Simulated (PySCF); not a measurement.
F6Os, triplet, at a GFN2-xTB geometry (such geometries of metal compounds can be far from the true shape) (core potentials on Os).

Input for PySCF:
```python
from pyscf import gto, scf

mol = gto.M(
    atom='''
Os   -0.000000    0.000000   -0.000000
F     1.103868   -0.422732   -1.384136
F    -1.103868    0.422732    1.384136
F    -1.163739    0.775621   -1.164982
F    -0.860376   -1.591468   -0.200108
F     0.860376    1.591468    0.200108
F     1.163739   -0.775621    1.164982
''',
    basis='def2-sv(p)',
    ecp={'Os': 'def2-sv(p)'},
    charge=0,
    spin=2,
    verbose=4,
)

mf = scf.UHF(mol)
mf.kernel()
mf.analyze()
```

Question: What does this run give for the nuclear repulsion energy, <S^2>, HOMO energy, total energy, dipole moment, number of basis functions?

Answer: 
```
Quantity                         Result
-------------------------  ------------
nuclear repulsion energy    486.3317 Eh
<S^2>                             2.025
HOMO energy                   -17.29 eV
total energy               -685.7981 Eh
dipole moment                    0.00 D
number of basis functions           109
```

These values belong to the state on which the SCF converged, which isn't shown to be the lowest.
